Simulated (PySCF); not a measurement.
ClMg (SMILES [Mg][Cl]), doublet, geometry from GFN2-xTB (such geometries of metal compounds can be far from the true shape) (the spin is typed, not shown lowest).

Here is a job for PySCF.
```python
from pyscf import gto, scf, dft, solvent

mol = gto.Mole()
mol.atom = '''
    Mg   -0.00000000   -0.00000000   -1.26784660
    Cl    0.00000000    0.00000000    0.89495054
'''
mol.basis = '6-31g*'
mol.spin = 1
mol.verbose = 4
mol.build()

mf = dft.UKS(mol)
mf.xc = 'm062x'
mf = mf.PCM()
mf.with_solvent.method = 'IEF-PCM'
mf.with_solvent.eps = 4.7113
mf.kernel()
mf.analyze()
```

### Question
What is the computed HOMO energy (PySCF with M062X/6-31G*, IEF-PCM(chloroform))?

### Answer
-5.68 eV

### Question
Estimate the total energy that M062X/6-31G*, IEF-PCM(chloroform) returns for this input.

### Answer
-660.259827 Ha

### Question
What is the computed nuclear repulsion energy (M062X/6-31G*, IEF-PCM(chloroform))?

### Answer
49.9132 Eh

These values belong to the state on which the SCF converged, which isn't shown to be the lowest.
